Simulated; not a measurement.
All-electron atom: the titanium ion Ti3+ in [Ne] 3s2 3p5 3d1 4s1 (not the ground configuration).

Calculated with a radial shooting solver on a logarithmic mesh with Libxc functionals: non-relativistic Kohn-Sham, Wu-Cohen GGA, spin-polarised, spherical densities, point nucleus; open shells are filled with parallel spins first.

Energy parts (Ry):
| part | energy |
|---|---|
| total | -1690.62655 |
| kinetic | 1689.25655 |
| electron-nucleus | -3947.59618 |
| Hartree | 647.81864 |
| exchange-correlation | -80.10556 |

Orbitals (lengths in bohr, moments of r in powers of bohr; <r^-3> diverges for s and p1/2; r(max) is where P^2 peaks):
orbital  occ.  eigenvalue (Ry)   r(max)  <r^-3>     <r^2>
1s up       1        -358.7522  0.04615       -  0.006614
1s down     1        -358.7174  0.04615       -  0.006613
2s up       1        -42.35473   0.2714       -    0.1270
2s down     1        -42.28973   0.2713       -    0.1267
2p up       3        -35.96402   0.2203   258.3    0.1043
2p down     3        -35.89778   0.2203   258.5    0.1040
3s up       1         -7.61575   0.8628       -     1.107
3s down     1         -7.39328   0.8636       -     1.111
3p up       3         -5.88307   0.8821   33.07     1.239
3p down     2         -5.66395   0.8834   32.90     1.245
3d up       1         -3.18558   0.8782   3.000     1.651
3d down     0         -2.97598   0.8800   3.006     1.663
4s up       1         -2.20896    2.301       -     7.015
4s down     0         -2.01776    2.307       -     7.082

The highest occupied level is 4s up at -30.054 eV. The configuration is held as typed, so some empty levels lie below it. Summed over all electrons, <r^2> = 17.98 bohr^2, which gives a Langevin (diamagnetic) susceptibility term of -14.2 x 10^-6 cm^3/mol. The spin density at the nucleus is 6.822 e/bohr^3 (1s -0.229, 2s -0.271, 3s 0.206, 4s 7.116), a Fermi contact field of 358 T.

Run on one thread of a shared host, so times are rough (Arm Neoverse V2): 0.11 s of CPU time, 0.11 s wall, 13 iterations on 2476 mesh points.
